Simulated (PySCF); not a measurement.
PySCF input:

```python
from pyscf import gto, scf, dft

mol = gto.M(
    atom='''
    C    -1.75786059   -0.12937780    0.05453946
    Te    0.32399535    0.01829104   -0.00811740
    H    -2.14767649   -0.83792228   -0.67194852
    H    -2.13830036   -0.23195878    1.06771231
    H    -2.01461791    0.89501381   -0.30089565
    ''',
    basis='def2-tzvpd',
    ecp='def2-tzvp',
    charge=1,
    spin=0,
    verbose=4,
)

mf = dft.RKS(mol, xc='bp86').density_fit(auxbasis='def2-universal-jkfit')
mf.grids.level = 3
mf.conv_tol = 1e-9
mf.max_cycle = 100
mf.max_memory = 1500
mf.kernel()
if not mf.converged:
    mf = mf.newton()
    mf.kernel(mf.make_rdm1())
mf.analyze()
```

### Question
Predict the final energy.

### Answer
-307.69894 Eh (BP86/def2-TZVPD), for the restricted closed-shell singlet of CH3Te+. This solution is non-aufbau: the empty Te 5p π orbital (-0.474 Eh) lies below the filled one (-0.436 Eh). With two electrons in a near-degenerate pair of orbitals, the triplet, which this run does not compute, is likely the ground state.
